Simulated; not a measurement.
Consider the formal exchange of groups at a Y–N bond: `[NH2][Y]([Cl])[Cl]` + CH₄ → `[CH3][Y]([Cl])[Cl]` + NH₃.

Computed with an electronic-structure code on PBE0-D4/def2-TZVP structures; ΔE is electronic, products minus reactants. CCSD(T)/CBS is the MP2 limit (def2-TZVPP, def2-QZVPP) plus CCSD(T) − MP2 in def2-TZVPP, frozen cores. This one scheme is used for every species. Functionals use def2-TZVPP. B3LYP here is the variant with VWN-RPA as its local correlation; programs differ in this. HSE06 is defined as in plane-wave codes. Elements past krypton have def2 core potentials. For Y outer-core shells are correlated without core-valence functions, which leaves a few kJ/mol of doubt a bond. Each species was taken in one conformer, which may not be the lowest.

`[NH2][Y]([Cl])[Cl]`:

Cartesian coordinates in Å:
```
N -0.455 0.638 0.926
Y 0.332 -0.469 -0.677
Cl 2.723 -1.047 -0.535
Cl -1.239 -1.034 -2.489
H 0.049 0.954 1.747
H -1.411 0.959 1.027
```

CH₄:

Cartesian coordinates in Å:
```
C 0.000 0.000 0.000
H -0.452 0.499 0.856
H 0.785 0.631 -0.416
H -0.761 -0.181 -0.759
H 0.429 -0.950 0.318
```

`[CH3][Y]([Cl])[Cl]`:

Cartesian coordinates in Å:
```
C 0.589 0.519 -0.793
Y -0.633 -0.431 0.926
Cl 0.680 -1.517 2.692
Cl -3.047 -0.607 0.521
H 0.133 1.440 -1.181
H 1.622 0.761 -0.511
H 0.656 -0.164 -1.653
```

NH₃:

```xyz
4

N    -0.219   -0.174   -0.030
H     0.005   -0.016    0.945
H     0.615   -0.541   -0.471
H    -0.401    0.732   -0.444
```

```
             level  ΔE (kJ/mol)  difference from CCSD(T)/CBS
       LDA (SPW92)        135.0                          2.2
            PBE-D4        134.4                          1.6
         revPBE-D4        134.3                          1.5
           BLYP-D4        141.1                          8.3
         r2SCAN-D4        137.4                          4.6
            B97M-V        136.1                          3.3
           PBE0-D4        132.8                          0.0
          B3LYP-D4        139.7                          6.9
        r2SCANh-D4        136.5                          3.7
        r2SCAN0-D4        135.2                          2.4
          HSE06-D4        132.7                         -0.1
      CAM-B3LYP-D4        140.6                          7.8
           ωB97M-V        134.1                          1.3
            B2PLYP        140.4                          7.6
          PBE-QIDH        134.8                          2.0
               PBE        134.3                          1.5
            revPBE        133.4                          0.6
              BLYP        140.8                          8.0
            r2SCAN        137.4                          4.6
              PBE0        132.8                          0.0
             B3LYP        139.6                          6.8
           r2SCANh        136.5                          3.7
           r2SCAN0        135.3                          2.5
             BHLYP        139.4                          6.6
         CAM-B3LYP        140.6                          7.8
           LC-ωPBE        134.1                          1.3
RPA@PBE/def2-TZVPP        134.4                          1.6
       HF/def2-SVP        147.0                         14.2
      MP2/def2-SVP        157.0                         24.2
     CCSD/def2-SVP        152.8                         20.0
  CCSD(T)/def2-SVP        154.3                         21.5
     HF/def2-TZVPP        138.0                          5.2
SCS-MP2/def2-TZVPP        139.4                          6.6
   CCSD/def2-TZVPP        134.5                          1.7
CCSD(T)/def2-TZVPP        135.0                          2.2
     HF/def2-QZVPP        137.9                          5.1
    MP2/def2-QZVPP        137.2                          4.4
SCS-MP2/def2-QZVPP        138.2                          5.4
      HF/CBS(def2)        137.9                          5.1
     MP2/CBS(def2)        136.4                          3.6
       CCSD(T)/CBS        132.8                            0
```

Largest T1 diagnostic among the species: 0.011.

Leaving LDA and LC-ωPBE aside and taking each functional with its dispersion term where it has one, the values spread over 8.5 kJ/mol, from HSE06-D4 to BLYP-D4. At CCSD(T), def2-SVP lies +21.4 kJ/mol from the extrapolated value and def2-TZVPP +2.1 kJ/mol.

CCSD(T)/CBS has its own doubt, a few kJ/mol and more with outer-core shells, so smaller differences from it don't rank the levels.

Wall-clock times of runs on species here (4 to 7 atoms): revPBE-D4/def2-TZVPP single point (4 runs), 0.25 to 1.8 s each on 2 to 4 threads; CAM-B3LYP-D4/def2-TZVPP single point (4 runs), 0.35 to 2.8 s each on 2 to 4 threads; B3LYP-D4/def2-TZVPP single point (4 runs), 0.4 to 3.5 s each on 2 to 4 threads; r2SCAN-D4/def2-TZVPP single point (4 runs), 0.6 to 4.6 s each on 2 to 4 threads; CCSD(T)/def2-QZVPP single point (2 runs), 4.8 to 10 s each on 2 threads; PBE0-D4/def2-TZVP vibrational analysis (4 runs), 1.7 to 61 s each on 2 to 4 threads. The processor was AMD EPYC 7R13 (where recorded). Some hosts were shared, and the program was a development build.
